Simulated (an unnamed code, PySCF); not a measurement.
Energy difference R1 → P1 + 0.5 P2, each structure at its B3LYP-D3(BJ)/def2-TZVP stationary point, reached from a drawn start (curvature not checked).
P1, OOs (SMILES [O]=[Os]) (charge 0, multiplicity 5):
```xyz
2

Os    -0.00936    -0.01881    -0.86712
O      0.00936     0.01881     0.86712
```
R1, O2Os (SMILES [O]=[Os]=[O]) (charge 0, multiplicity 3):
```xyz
3

Os     0.003     0.004    -0.450
O      1.554    -0.006     0.235
O     -1.556     0.002     0.216
```
P2, O2 (SMILES O=O) (charge 0, multiplicity 3):
```xyz
2

O      0.000     0.000     0.602
O      0.000     0.000    -0.602
```

| level | reaction energy (eV) | cost |
|---|---|---|
| HF/def2-SVP | 0.888 | - |
| HF/def2-TZVPP | 1.221 | - |
| HF/def2-QZVPP | 1.218 | - |
| PBE/def2-TZVPP | 4.073 | ×1 |
| PBE-D3(BJ)/def2-TZVPP | 4.091 | ×1 |
| BLYP/def2-TZVPP | 4.002 | ×0.8 |
| BLYP-D3(BJ)/def2-TZVPP | 4.045 | ×0.8 |
| BLYP-D4/def2-TZVPP | 4.039 | ×0.8 |
| revPBE/def2-TZVPP | 3.864 | ×1 |
| revPBE-D3(BJ)/def2-TZVPP | 3.903 | ×1 |
| revPBE-D4/def2-TZVPP | 3.902 | ×1 |
| r2SCAN/def2-TZVPP | 3.737 | ×1 |
| r2SCAN-D3(BJ)/def2-TZVPP | 3.741 | ×1 |
| r2SCAN-D4/def2-TZVPP | 3.741 | ×1 |
| B97M-V/def2-TZVPP | 3.748 | ×4 |
| B3LYP-D3(BJ)/def2-TZVPP | 3.642 | ×0.6 |
| B3LYP-D4/def2-TZVPP | 3.635 | ×0.6 |
| PBE0/def2-TZVPP | 3.442 | ×0.5 |
| PBE0-D3(BJ)/def2-TZVPP | 3.459 | ×0.5 |
| PBE0-D4/def2-TZVPP | 3.457 | ×0.5 |
| BHLYP/def2-TZVPP | 2.893 | ×0.8 |
| BHLYP-D4/def2-TZVPP | 2.918 | ×0.8 |
| CAM-B3LYP/def2-TZVPP | 3.522 | ×0.7 |
| CAM-B3LYP-D3(BJ)/def2-TZVPP | 3.539 | ×0.7 |
| wB97X-V/def2-TZVPP | 3.643 | ×2 |
| wB97M-V/def2-TZVPP | 3.483 | ×2 |
| B2PLYP-D3(BJ)/def2-TZVPP | 3.995 | ×2 |
| B2PLYP-D4/def2-TZVPP | 3.988 | ×2 |
| MP2/def2-SVP | 2.457 | - |
| MP2/def2-TZVPP | 2.917 | - |
| MP2/CBS(def2-TZVPP, def2-QZVPP) | 3.029 | - |
| SCS-MP2/def2-SVP | 2.489 | - |
| SCS-MP2/def2-TZVPP | 3.016 | - |
| CCSD/def2-SVP | 2.484 | - |
| CCSD/def2-TZVPP | 2.898 | - |
| CCSD/def2-QZVPP | 2.958 | - |
| CCSD(T)/def2-TZVPP | 3.304 | ×4 |
| CCSD(T)/def2-QZVPP | 3.367 | ×10 |
| CCSD(T)/CBS(def2-TZVPP, def2-QZVPP) | 3.415 | ×20 |

P less R. No zero-point or thermal terms; open shells are unrestricted; no spin–orbit coupling. The spin states of the d-block species are the ones drawn and need not be the lowest.

Correlated levels freeze the cores. CBS: X⁻³ extrapolation of the correlation energy, Hartree–Fock from the larger set.

Doubts at one or more of the structures used: a spin-contaminated determinant (HF/def2-SVP, HF/def2-TZVPP, HF/def2-QZVPP, MP2/def2-SVP, MP2/def2-TZVPP, MP2/CBS(def2-TZVPP, def2-QZVPP), SCS-MP2/def2-SVP, SCS-MP2/def2-TZVPP, CCSD/def2-SVP, CCSD/def2-TZVPP, CCSD/def2-QZVPP, CCSD(T)/def2-TZVPP, CCSD(T)/def2-QZVPP, CCSD(T)/CBS(def2-TZVPP, def2-QZVPP)); T1 above 0.05 (CCSD/def2-SVP, CCSD/def2-TZVPP, CCSD/def2-QZVPP, CCSD(T)/def2-TZVPP, CCSD(T)/def2-QZVPP, CCSD(T)/CBS(def2-TZVPP, def2-QZVPP)); a doubt about the state reached (CCSD/def2-SVP, CCSD/def2-TZVPP, CCSD/def2-QZVPP, CCSD(T)/def2-TZVPP, CCSD(T)/def2-QZVPP, CCSD(T)/CBS(def2-TZVPP, def2-QZVPP)).

Run with the unnamed code (Gaussian basis) for Hartree–Fock, density functionals and correlated methods; PySCF for the D3/D4 terms. Each number belongs to the level named beside it. Elements past Kr take the def2 small-core potentials, without spin–orbit coupling.

Costs are rough ratios of core time to PBE/def2-TZVPP (about 30 s over the structures, on one shared machine); a dash marks a level with no comparable run of its own.

The unnamed code is a quantum-chemistry and plane-wave program.
